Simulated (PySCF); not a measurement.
PySCF input for Al(H)2(Cl)(OMe2) (C₂H₈AlClO), SMILES COC.[AlH2][Cl] (of its parts, which are bonded in the computed structure), neutral, multiplicity 1, ωB97X-D3(BJ)/def2-SVP. Geometry: ωB97X-D3(BJ)/def2-SVP. The structure was generated by enumeration; whether it is a known compound was not checked.

```python
import numpy as np
from pyscf import gto, scf, dft, df
from pyscf.hessian import thermo

mol = gto.M(
    atom='''
    Al   -0.32507436    0.37493049    1.03034365
    H     0.92214435    0.22824394    2.01013814
    H    -1.78306989   -0.05421856    1.49335482
    Cl   -0.20280421    2.05508006   -0.30268544
    C     1.16748302   -0.97779393   -1.13791808
    O     0.04086763   -1.07580569   -0.25998407
    C    -0.31317138   -2.41035289    0.10496043
    H     0.96550104   -1.56303779   -2.04798068
    H     1.27898328    0.08392382   -1.38899789
    H     2.07234674   -1.35285859   -0.63237933
    H     0.51185378   -2.88550127    0.66090702
    H    -0.53997092   -2.98763885   -0.80455568
    H    -1.20696126   -2.34404383    0.73831735
    ''',
    basis='def2-SVP',
    charge=0,
    spin=0,
    max_memory=1600,
    verbose=3,
)
mf = dft.RKS(mol, xc='wb97x-d3bj').density_fit(auxbasis='def2-universal-jkfit')
mf.grids.level = 3
mf.conv_tol = 1e-11
mf.max_cycle = 100
mf.kernel()

# [left out here: the lines that compute and print the analytic Hessian (its translational invariance restored by hand, since the grid's response is missing), thermochemistry and intensities]
```

Log of the run:

```
converged SCF energy = -858.712609983511

WARN: DFTD3 does not support analytical Hessian, using finite difference


WARN: Mole.unit (angstrom) is changed to Bohr

Mode                                 0                   1                   2
Irrep
Freq [cm^-1]                       41.3498             92.4637            155.2735
Reduced mass [au]                   3.2162              2.0098              4.6417
Force const [Dyne/A]                0.0032              0.0101              0.0659
Char temp [K]                      59.4931            133.0347            223.4040
Normal mode                   x     y     z       x     y     z       x     y     z
       0  Al                 0.07  0.02  0.03    0.05 -0.02 -0.04   -0.00  0.01 -0.06
       1   H                 0.14  0.09 -0.05    0.15 -0.12 -0.18   -0.04  0.04 -0.01
       2   H                 0.11 -0.02  0.12    0.08  0.02  0.09   -0.01 -0.04 -0.12
       3  Cl                -0.06 -0.01 -0.02   -0.02  0.03  0.03   -0.03  0.09  0.04
       4   C                 0.07 -0.02  0.07    0.04 -0.03  0.06    0.03 -0.12 -0.03
       5   O                 0.03  0.01  0.03   -0.08 -0.01 -0.09    0.06 -0.06  0.02
       6   C                -0.11  0.01 -0.09   -0.01  0.00  0.04   -0.01 -0.04  0.03
       7   H                 0.05  0.05  0.03    0.23 -0.18  0.12   -0.07 -0.05 -0.05
       8   H                 0.15 -0.01  0.14   -0.03 -0.05 -0.07    0.12 -0.12  0.02
       9   H                 0.02 -0.12  0.07    0.00  0.14  0.25    0.02 -0.24 -0.09
      10   H                -0.17 -0.12 -0.12   -0.05  0.17  0.25    0.00 -0.10 -0.04
      11   H                -0.15  0.11 -0.15    0.21 -0.15  0.08   -0.13 -0.01  0.04
      12   H                -0.12  0.05 -0.11   -0.12  0.00 -0.12    0.05  0.03  0.11
Mode                                 3                   4                   5
Irrep
Freq [cm^-1]                      185.1995            227.6584            243.4558
Reduced mass [au]                   1.0407              2.8266              1.4527
Force const [Dyne/A]                0.0210              0.0863              0.0507
Char temp [K]                     266.4609            327.5498            350.2786
Normal mode                   x     y     z       x     y     z       x     y     z
       0  Al                 0.00  0.00  0.01    0.01  0.02 -0.02    0.00  0.03  0.02
       1   H                -0.01  0.01  0.02    0.09  0.02 -0.11   -0.03  0.11  0.07
       2   H                -0.00 -0.01 -0.01    0.03  0.07  0.08   -0.01 -0.00 -0.04
       3  Cl                -0.00 -0.01 -0.00    0.02  0.04 -0.02    0.00  0.02 -0.00
       4   C                -0.01 -0.01 -0.03   -0.05  0.06  0.08   -0.03 -0.01 -0.04
       5   O                 0.01  0.01  0.00   -0.07 -0.07  0.04    0.05 -0.04  0.07
       6   C                 0.01  0.02  0.02    0.05 -0.13 -0.05   -0.02 -0.06 -0.05
       7   H                -0.20  0.28 -0.18   -0.04  0.23 -0.03    0.02 -0.27  0.12
       8   H                 0.21  0.03  0.24   -0.01  0.10  0.27   -0.29 -0.04 -0.29
       9   H                -0.07 -0.35 -0.19   -0.07 -0.06  0.04    0.09  0.31 -0.03
      10   H                -0.15  0.16  0.39    0.12 -0.10 -0.12   -0.17 -0.07  0.16
      11   H                 0.41 -0.11  0.00    0.07 -0.08 -0.08    0.25 -0.04 -0.14
      12   H                -0.24  0.00 -0.33    0.07 -0.26 -0.01   -0.20 -0.09 -0.31
Mode                                 6                   7                   8
Irrep
Freq [cm^-1]                      327.3240            484.8011            503.3464
Reduced mass [au]                   4.2366              3.0385             10.0873
Force const [Dyne/A]                0.2674              0.4208              1.5058
Char temp [K]                     470.9464            697.5209            724.2034
Normal mode                   x     y     z       x     y     z       x     y     z
       0  Al                -0.03  0.08  0.09    0.01 -0.03 -0.06    0.00 -0.11  0.08
       1   H                -0.00  0.02  0.04    0.01  0.07 -0.03   -0.05 -0.15  0.13
       2   H                -0.02  0.07  0.10    0.04 -0.11 -0.04   -0.01 -0.13  0.02
       3  Cl                -0.00 -0.01 -0.00    0.00 -0.01  0.01    0.00  0.08 -0.07
       4   C                 0.02 -0.12 -0.02   -0.07 -0.06  0.06   -0.00 -0.02  0.00
       5   O                -0.04  0.01 -0.07   -0.03  0.10  0.09   -0.01  0.02  0.00
       6   C                 0.07 -0.02 -0.07    0.06  0.06 -0.05    0.01  0.02 -0.00
       7   H                 0.02 -0.16  0.01   -0.17 -0.17  0.15   -0.02 -0.04  0.02
       8   H                 0.13 -0.15 -0.08    0.05 -0.11 -0.08    0.02 -0.02 -0.02
       9   H                -0.04 -0.17  0.05   -0.10 -0.12  0.07   -0.02 -0.04  0.02
      10   H                 0.13  0.05 -0.10    0.11  0.08 -0.11    0.02  0.03 -0.01
      11   H                 0.10 -0.04 -0.06    0.17  0.16 -0.14    0.02  0.02 -0.01
[...]
       1   H                 0.01 -0.00 -0.01   -0.00  0.01  0.00   -0.00  0.00  0.00
       2   H                -0.01  0.00 -0.00    0.01  0.01 -0.00    0.00  0.00 -0.00
       3  Cl                 0.00 -0.00  0.00    0.00  0.00 -0.00   -0.00  0.00 -0.00
       4   C                 0.02  0.03 -0.00   -0.03 -0.01  0.05   -0.03 -0.01 -0.03
       5   O                -0.00  0.01 -0.00    0.01 -0.01 -0.01   -0.01  0.00 -0.01
       6   C                -0.02 -0.04 -0.02    0.02  0.03 -0.04   -0.01  0.01 -0.02
       7   H                 0.23 -0.16  0.06    0.14  0.27 -0.17   -0.09 -0.32  0.20
       8   H                -0.42  0.08  0.03    0.18 -0.13 -0.37    0.39  0.07  0.47
       9   H                -0.12 -0.45 -0.10    0.05  0.06 -0.07    0.20  0.34 -0.17
      10   H                -0.14  0.03  0.23   -0.30  0.01  0.41   -0.19 -0.12  0.15
      11   H                 0.24  0.21 -0.23   -0.20  0.11 -0.02    0.18  0.03 -0.08
      12   H                 0.26  0.16  0.36    0.16 -0.44  0.22    0.20 -0.03  0.28
Mode                                24                  25                  26
Irrep
Freq [cm^-1]                     1500.0249           1925.1432           1945.0702
Reduced mass [au]                   1.0985              1.0512              1.0317
Force const [Dyne/A]                1.4562              2.2954              2.2998
Char temp [K]                    2158.2019           2769.8525           2798.5230
Normal mode                   x     y     z       x     y     z       x     y     z
       0  Al                 0.00 -0.00 -0.00    0.04 -0.00  0.02    0.02  0.01 -0.01
       1   H                -0.01  0.00 -0.01   -0.73  0.08 -0.58    0.23 -0.02  0.16
       2   H                 0.01  0.01  0.01   -0.24 -0.07  0.09   -0.87 -0.25  0.27
       3  Cl                 0.00  0.00 -0.00    0.00 -0.00  0.00    0.00  0.00 -0.00
       4   C                -0.04  0.01  0.03    0.00 -0.00 -0.00   -0.00 -0.00  0.00
       5   O                -0.01  0.02  0.01    0.00  0.00  0.00    0.00 -0.00 -0.00
       6   C                 0.00  0.06 -0.00   -0.00 -0.00  0.00    0.00  0.00 -0.00
       7   H                 0.44 -0.06 -0.04   -0.01  0.00  0.00    0.00  0.00  0.00
       8   H                 0.01 -0.03 -0.08    0.00  0.00  0.00   -0.00 -0.00  0.00
       9   H                 0.12 -0.17 -0.38   -0.00  0.00  0.01    0.00  0.00 -0.00
      10   H                -0.09 -0.42 -0.25    0.00  0.00  0.00   -0.01 -0.00  0.00
      11   H                 0.19 -0.40  0.23   -0.00  0.00 -0.00   -0.00 -0.00  0.01
      12   H                -0.02 -0.03 -0.03   -0.00 -0.00  0.00    0.00 -0.01  0.00
Mode                                27                  28                  29
Irrep
Freq [cm^-1]                     3065.2528           3069.6245           3167.9563
Reduced mass [au]                   1.0320              1.0336              1.1092
Force const [Dyne/A]                5.7129              5.7383              6.5587
Char temp [K]                    4410.2163           4416.5062           4557.9837
Normal mode                   x     y     z       x     y     z       x     y     z
       0  Al                 0.00 -0.00 -0.00    0.00 -0.00 -0.00   -0.00  0.00 -0.00
       1   H                -0.00 -0.00  0.00    0.00  0.00  0.00    0.00 -0.00  0.00
       2   H                -0.00 -0.00  0.00   -0.00 -0.00  0.00    0.00  0.00  0.00
       3  Cl                -0.00  0.00  0.00    0.00 -0.00 -0.00    0.00 -0.00  0.00
       4   C                 0.02 -0.01 -0.01   -0.03  0.01  0.02   -0.02 -0.00 -0.03
       5   O                 0.00  0.00 -0.00   -0.00  0.00  0.00    0.00 -0.00  0.00
       6   C                -0.00  0.04 -0.01   -0.00  0.03 -0.01   -0.05 -0.01 -0.06
       7   H                 0.07  0.18  0.27   -0.09 -0.25 -0.39    0.05  0.16  0.25
       8   H                -0.02 -0.22  0.05    0.03  0.32 -0.08   -0.01 -0.03  0.00
       9   H                -0.31  0.13 -0.18    0.46 -0.19  0.26    0.22 -0.09  0.12
      10   H                 0.42 -0.23  0.28    0.29 -0.17  0.20    0.44 -0.24  0.28
      11   H                -0.10 -0.24 -0.39   -0.07 -0.17 -0.27    0.12  0.33  0.52
      12   H                -0.28  0.02  0.20   -0.19  0.01  0.13    0.07 -0.01 -0.06
Mode                                30                  31                  32
Irrep
Freq [cm^-1]                     3172.6604           3213.6534           3223.7045
Reduced mass [au]                   1.1105              1.1081              1.1079
Force const [Dyne/A]                6.5860              6.7428              6.7836
Char temp [K]                    4564.7519           4623.7317           4638.1931
Normal mode                   x     y     z       x     y     z       x     y     z
       0  Al                -0.00 -0.00  0.00   -0.00 -0.00  0.00    0.00 -0.00 -0.00
       1   H                 0.00  0.00 -0.00    0.00  0.00  0.00   -0.00  0.00  0.00
       2   H                 0.00  0.00  0.00   -0.00  0.00  0.00   -0.00  0.00 -0.00
       3  Cl                -0.00  0.00  0.00    0.00  0.00 -0.00   -0.00  0.00  0.00
       4   C                -0.05 -0.01 -0.07    0.00  0.00 -0.00   -0.00  0.09 -0.01
       5   O                 0.00 -0.00  0.00    0.00  0.00 -0.00   -0.00 -0.00  0.00
       6   C                 0.03  0.00  0.03   -0.07  0.03  0.06    0.00 -0.00 -0.00
       7   H                 0.12  0.34  0.52   -0.00 -0.00 -0.01   -0.06 -0.16 -0.25
       8   H                -0.01 -0.07  0.01   -0.00 -0.03  0.01   -0.09 -0.84  0.20
       9   H                 0.46 -0.20  0.27    0.01 -0.00  0.00    0.19 -0.07  0.11
      10   H                -0.21  0.11 -0.13    0.17 -0.09  0.12   -0.01  0.00 -0.00
      11   H                -0.06 -0.15 -0.24   -0.07 -0.17 -0.28    0.00  0.00  0.01
      12   H                -0.03  0.00  0.03    0.70 -0.06 -0.49   -0.02  0.00  0.01
temperature 298.1500 [K]
pressure 101325.00 [Pa]
Rotational constants [GHz] 5.30320 1.70308 1.39773
Symmetry number 1
Zero-point energy (ZPE) 0.09906 [Eh]   260069.828 [J/mol]
                           tot       elec      trans        rot        vib
Entropy [J/mol/K]       375.079      0.000    167.427    115.621     92.031
Cv [J/mol/K]            113.389      0.000     12.472     12.472     88.446
Cp [J/mol/K]            121.704      0.000     20.786     12.472     88.446
Internal energy [J/mol]                      3718.434   3718.434 274287.749
Internal energy [Eh]   -858.60531  -858.71261
Enthalpy [J/mol]                             6197.391   3718.434 274287.749
Enthalpy [Eh]          -858.60436
Gibbs free energy [J/mol]                  -43721.024 -30754.001 246848.674
Gibbs free energy [Eh] -858.64696
mode   freq/cm-1   IR/(km/mol)
   1       41.35         0.879
   2       92.46         1.031
   3      155.27         4.927
   4      185.20         0.048
   5      227.66         1.841
   6      243.46         2.668
   7      327.32        15.411
   8      484.80        35.533
   9      503.35        45.203
  10      535.46        89.578
  11      539.79        10.733
  12      737.16       467.641
  13      798.53       287.220
  14      958.35        64.368
  15     1123.60        62.703
  16     1166.69         1.555
  17     1206.97        14.768
  18     1211.51        98.579
  19     1291.16         6.402
  20     1452.75         2.552
  21     1473.06        17.792
  22     1474.10         5.864
  23     1479.04         1.272
  24     1488.15        21.786
  25     1500.02         8.109
  26     1925.14       272.680
  27     1945.07       173.736
  28     3065.25        15.088
  29     3069.62        33.230
  30     3167.96        23.583
  31     3172.66         3.334
  32     3213.65         0.636
  33     3223.70         0.734
max |gradient| / (hartree/bohr): 5.197751421878133e-05
APT charges: [ 1.4935 -0.4247 -0.4313 -0.6486  0.4089 -0.9453  0.4318 -0.004   0.0792
 -0.0061 -0.0081 -0.0024  0.0571]
```

The calculation finished and met its thresholds.
